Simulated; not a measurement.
Harmonic frequencies (cm⁻¹) at PBE0-D4/def2-TZVP from the program: 26, 66, 87, 217, 425, 529, 553, 654, 721, 737, 783, 855, 951, 957, 982, 1032, 2184, 2208, 2212, 2233, 2241.

Each molecule was computed in one conformer, which needn't be the lowest.

Q: Which molecule is it?
A. `Cl[SiH2][O][GeH3]`
B. `[SiH3][O][GeH2][Cl]`
C. `C[O][GeH3]`
D. `[CH3][Ge]([CH3])([F])[F]`

A: B.

Wall-clock times of runs on species here: PBE0-D4/def2-TZVP vibrational analysis (4 runs), 64 s to 7.6 min each. They ran on 2 to 4 threads of Arm Neoverse V2 or Intel Xeon Platinum 8488C (where recorded). Some shared hosts; development build.
